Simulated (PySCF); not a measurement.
C3H12Ge2Si.
Z-matrix (Å and degrees, PBE0-D3(BJ)/def2-SVP geometry), rows numbered from 1:
```
C 
C   1  1.3407
C   2  1.5026  1  121.98
Si  2  1.8862  1  120.73  3   179.20
Ge  4  2.3799  2  111.91  1     7.51
Ge  5  2.4263  4  110.75  2    60.80
H   1  1.0947  2  122.61  3  -179.58
H   1  1.0974  2  121.40  3     0.27
H   3  1.1027  2  111.27  1  -122.97
H   3  1.1011  2  111.69  1    -1.95
H   3  1.1032  2  111.01  1   118.71
H   4  1.4992  2  109.71  1  -115.83
H   4  1.4994  2  109.48  1   127.51
H   5  1.5432  4  111.27  2   -60.78
H   5  1.5432  4  109.34  2  -179.46
H   6  1.5406  5  111.23  4   165.13
H   6  1.5404  5  110.30  4   -74.37
H   6  1.5407  5  109.75  4    44.93
```

All values: PBE0/pcSseg-1 and PBE0/def2-SVPD (PySCF, non-relativistic), on one gas-phase PBE0-D3(BJ)/def2-SVP geometry that isn't relaxed in the solvent. The solvent is an IEF-PCM continuum (van der Waals radii × 1.2). The model holds no explicit solvent molecules, cavitation or dispersion. Spin–orbit coupling is left out although an atom past zinc is present.

Gas phase at PBE0/pcSseg-1: HOMO -7.67 eV, LUMO -0.35 eV, dipole 1.01 D.

Question: What does the continuum do to the energy, the frontier levels and the dipole at PBE0/pcSseg-1 in chloroform and tetrahydrofuran?

Answer: 
| solvent | ε | E(solvent) − E(gas) (kcal/mol) | polarisation term (kcal/mol) | distortion of the solute (kcal/mol) | HOMO (eV) | LUMO (eV) | dipole (D) |
| --- | --- | --- | --- | --- | --- | --- | --- |
| chloroform | 4.711 | -0.88 | -0.92 | 0.04 | -7.57 | -0.25 | 1.17 |
| tetrahydrofuran | 7.426 | -1.01 | -1.07 | 0.06 | -7.56 | -0.25 | 1.19 |

The first energy column is the sum of the next two and covers electrostatics alone. From chloroform to tetrahydrofuran the lowering changes by a factor 1.16, Onsager's factor (ε − 1)/(2ε + 1) by 1.14 and ε itself by 1.6.

Question: Which radius a makes the point-dipole formula ΔE = −[(ε − 1)/(2ε + 1)]·μ²/a³ give the value in tetrahydrofuran, with the gas-phase dipole?

Answer: μ = 0.398 au and |ΔE| = 0.00162 Eh give a = 1.81 Å; the farthest nucleus lies 4.49 Å from the centroid of the nuclei, so such a sphere wouldn't even hold the nuclei. The formula assumes a rigid point dipole at the centre of a sphere.

Question: Which Mulliken charges (PBE0/pcSseg-1) respond most in chloroform (means over atoms taken as equivalent)?

Answer: 
```
      atoms                         environment  gas (e)  solvent (e)  change
         C1                terminal =CH2 carbon   -0.110       -0.125  -0.015
         H8                    vinylic hydrogen   +0.115       +0.125  +0.010
         C2     fully substituted alkene carbon   -0.587       -0.596  -0.009
         H7                    vinylic hydrogen   +0.146       +0.152  +0.006
 H9/H10/H11                     methyl hydrogen   +0.128       +0.133  +0.005
         C3                      allylic carbon   -0.200       -0.205  -0.005
        Ge5  germanium bonded to Ge, Si and 2 H   -0.361       -0.357  +0.004
    H12/H13                       Si–H hydrogen   -0.064       -0.068  -0.004
        Si4                        SiH2 silicon   +0.636       +0.639  +0.003
    H14/H15                       Ge–H hydrogen   +0.036       +0.035  -0.001
H16/H17/H18                       Ge–H hydrogen   +0.007       +0.006  -0.001
        Ge6      germanium bonded to Ge and 3 H   +0.016       +0.015  -0.001
```

Gas phase at PBE0/def2-SVPD: HOMO -7.66 eV, LUMO -0.41 eV, dipole 0.98 D.

Question: What does the continuum do to the energy, the frontier levels and the dipole at PBE0/def2-SVPD in chloroform?

Answer: 
```json
{"solvent": "chloroform", "ε": "4.711", "E(solvent) − E(gas) (kcal/mol)": "-0.86", "polarisation term (kcal/mol)": "-0.91", "distortion of the solute (kcal/mol)": "0.05", "HOMO (eV)": "-7.57", "LUMO (eV)": "-0.31", "dipole (D)": "1.14"}
```

Question: How does the static polarisability (PBE0/def2-SVPD, frozen core, with the continuum's full static response) change?

Answer: 
```csv
medium,isotropic (au),principal values (au),⟨r²⟩ of the electrons (bohr²)
gas,135.5,"114.3, 132.9, 159.2",2164.3
chloroform,174.6,"150.7, 172.6, 200.4",2164.0
```

The isotropic value in chloroform is 1.29 times the gas-phase one; no cavity-field correction is applied. ⟨r²⟩ is taken about the centre of nuclear charge.

Hardware: one thread of an Arm Neoverse V2, no GPU, on a shared host. Cost: 48 s of wall time, 1.4 GiB resident at most. This is the whole shielding run at PBE0/pcSseg-1 in tetrahydrofuran, SCF included.
